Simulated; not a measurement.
Am84+, 11 electrons, occupied as [Ne] 3s1. Method: scalar-relativistic Kohn-Sham, r2SCAN, spin-polarised, spherical densities, finite nucleus; open shells are filled with parallel spins first (spin-orbit coupling, left out, can overturn this in heavy ions); meta-GGA in the generalised Kohn-Sham scheme; Fermi nuclear charge, rms radius 5.9048 fm; computed with a radial shooting solver on a logarithmic mesh with Libxc functionals.

Normalised radial functions P(r) = r R(r), r in bohr:

```
   r/bohr * 1s up, o 3s up (the largest magnitude, 7.66, reaches the edge; | marks zero, & curves that meet)
0.0008095                             | o       *
 0.001005                             | o         *
 0.001237                             |  o         *
 0.001535                             |  o           *
  0.00189                             |  o             *
 0.002346                             |   o              *
 0.002888                             |   o                *
 0.003585                             |   o                  *
 0.004413                             |   o                    *
 0.005477                             |   o                     *
 0.006744                             |   o                      *
  0.00837                             |   o                      *
  0.01031                             |  o                      *
  0.01279                             |o                      *
  0.01575                            o|                    *
  0.01954                          o  |                *
  0.02406                        o    |            *
  0.02986                       o     |        *
  0.03677                      o      |    *
  0.04563                       o     |  *
  0.05618                          o  |*
  0.06973                             * o
  0.08585                             *      o
   0.1066                             *         o
   0.1312                             *          o
   0.1628                             *        o
   0.2005                             *     o
   0.2488                             * o
   0.3063                             *o
   0.3802                             &
```

1s up: eigenvalue -134296 eV, 0 radial nodes, <r> = 0.0130 bohr, 90 % of the charge inside 0.0242 bohr. 3s up: eigenvalue -13168.4 eV, 2 radial nodes at r = 0.0147, 0.0636 bohr, <r> = 0.131 bohr, 90 % of the charge inside 0.191 bohr.

Time and hardware: the run behind this needed 0.08 s of wall time on one thread (processor not recorded).
